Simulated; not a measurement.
The uranium ion U3+, 89 electrons, occupied as [Rn] 5f2.5 7s0.5 (fractional occupations, a model configuration). Method: scalar-relativistic Kohn-Sham, PBE, spin-polarised, spherical densities, finite nucleus; open shells are filled with parallel spins first (spin-orbit coupling, left out, can overturn this in heavy ions); Fermi nuclear charge, rms radius 5.8571 fm; computed with a radial shooting solver on a logarithmic mesh with Libxc functionals.

Unscreened Slater integrals over Kohn-Sham orbitals (hartree). They are taken over the spin-up orbitals.

\begin{tabular}{lr}
integral & value \\ \hline
F0(7s,7s) & 0.27779 \\
F0(7s,5f) & 0.34396 \\
G3(7s,5f) & 0.027716 \\
F0(7s,6p) & 0.33203 \\
G1(7s,6p) & 0.037631 \\
F0(7s,6s) & 0.34138 \\
G0(7s,6s) & 0.017486 \\
F0(5f,5f) & 0.66436 \\
F2(5f,5f) & 0.33010 \\
F4(5f,5f) & 0.21450 \\
F6(5f,5f) & 0.15697 \\
F0(5f,6p) & 0.56232 \\
F2(5f,6p) & 0.26203 \\
G2(5f,6p) & 0.18621 \\
G4(5f,6p) & 0.13626 \\
F0(5f,6s) & 0.63420 \\
G3(5f,6s) & 0.21291 \\
F0(6p,6p) & 0.51134 \\
F2(6p,6p) & 0.28108 \\
F0(6p,6s) & 0.55465 \\
G1(6p,6s) & 0.34896 \\
F0(6s,6s) & 0.61763 \\
\end{tabular}

Derived for the open shells (J is the average intra-shell exchange parameter used in DFT+U). 5f: F4/F2 = 0.650, F6/F2 = 0.476, J = (286 F2 + 195 F4 + 250 F6)/6435 = 0.02727 hartree.

The calculation behind this took 0.34 s (wall time) on one thread (processor not recorded).
